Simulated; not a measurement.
A made-up structure of C$_{2}$H$_{2}$OSe, singlet:

```xyz
6
angstrom
O -0.4895 -1.1656 -0.8294
C -0.2221 -0.6091 0.0912
C 0.1818 0.5263 -0.2405
Se 0.5666 1.3278 1.1058
H -0.2594 -0.9060 1.2464
H 0.2226 0.8266 -1.3735
```

It is relaxed with PBE-D4/def2-SVP and then PBE0-D4/def2-TZVP. Atoms count as bonded within 1.22 times the sum of their covalent radii (H–H: 0.88 Å). The end point is not checked to be a true minimum.

Question: Does its bonding change? (Judge from chemistry; the calculation decides.)

Answer: By the calculation: Yes. Formed: none; broken: C2–Se4.

Where it ends: The first stage lowers the energy by 4.12 eV in 6 steps. It ends as C₂H₂OSe ([O][CH][CH][Se]):
```tsv
atom	x (Å)	y (Å)	z (Å)
O1	-0.6046	-1.4714	-0.8485
C2	-0.2739	-0.7402	0.0482
C3	0.2237	0.6307	-0.1932
Se4	0.7013	1.6843	1.1174
H5	-0.3185	-1.0402	1.1127
H6	0.2720	0.9369	-1.2366
```

Labels in which every atom is bracketed show which atoms are joined, not bond orders.

For scale, one of the runs: PBE0-D4/def2-TZVP relaxation, 153 basis functions, launched by `dft run in.yaml --threads 2 --pin off --events-out ev --progress --plain --max-ram 4352MiB`. The run took about 20 s on 2 CPU threads of an Arm Neoverse V1 (shared host).
